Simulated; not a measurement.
The numbers below are computed, except where a source is named.
Species: the astatine ion At+. Configuration: [Hg] 6p4. Level of theory: Dirac Kohn-Sham, BLYP, spin-unpolarised, spherical densities, finite nucleus; open shells fill j = l - 1/2 first; Fermi nuclear charge, rms radius 5.5391 fm (a radial shooting solver on a logarithmic mesh with Libxc functionals).

Unscreened Slater integrals over Kohn-Sham orbitals (hartree). Large and small components are both included.

F0(6p3/2,6p3/2): 0.34784
F2(6p3/2,6p3/2): 0.18783
F0(6p3/2,6p1/2): 0.36848
G2(6p3/2,6p1/2): 0.19150
F0(6p3/2,6s1/2): 0.39177
G1(6p3/2,6s1/2): 0.22735
F0(6p3/2,5d5/2): 0.43202
F2(6p3/2,5d5/2): 0.13066
G1(6p3/2,5d5/2): 0.043479
G3(6p3/2,5d5/2): 0.038733
F0(6p1/2,6p1/2): 0.39470
F0(6p1/2,6s1/2): 0.42542
G1(6p1/2,6s1/2): 0.28407
F0(6p1/2,5d5/2): 0.48227
G3(6p1/2,5d5/2): 0.060691
F0(6s1/2,6s1/2): 0.46663
F0(6s1/2,5d5/2): 0.55206
G2(6s1/2,5d5/2): 0.11117
F0(5d5/2,5d5/2): 0.79132
F2(5d5/2,5d5/2): 0.41621
F4(5d5/2,5d5/2): 0.27988

Cost: the run behind this took 0.14 s (wall time) on one thread (processor not recorded).
